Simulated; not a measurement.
Coupled-cluster diagnostics for Sn(NCO)H3 (CH3NOSn).

Geometry of the singlet (r2SCAN-D4/def2-SVP):

Cartesian coordinates in Å:
```
Sn -0.537 0.093 1.027
N 0.448 0.264 -0.742
C 0.936 -0.116 -1.776
O 1.429 -0.432 -2.797
H -2.032 -0.655 0.680
H -0.704 1.699 1.568
H 0.460 -0.853 2.041
```

In the def2 sets Sn takes a core potential; there is no spin–orbit coupling. Correlated methods freeze 7 core orbitals; core or outer-core shells of Sn are correlated, in sets that lack core-valence functions.

Estimate the CCSD(T) correlation energy, the shares of MP2 and (T), T1 and the reference's ⟨S²⟩ for: charge 0, singlet, own geometry in def2-TZVPP; and the rough time on 2 threads of AMD EPYC 7R13 on a shared host and a share (18 GiB) of an NVIDIA H100 80GB HBM3.


| state | basis | correlation (eV) | MP2 share (%) | (T) share (%) | T1 | ⟨S²⟩ (pure) | wall time |
| --- | --- | --- | --- | --- | --- | --- | --- |
| charge 0, singlet, own geometry | def2-TZVPP | -25.582 | 95.7 | 4.0 | 0.016 | 0.00 (0.00) | 6.5 s |
Customary marks for T1 are 0.02 (closed shells), 0.045 (open shells) and about 0.05 (3d metals). T1 stays under 0.02 throughout.
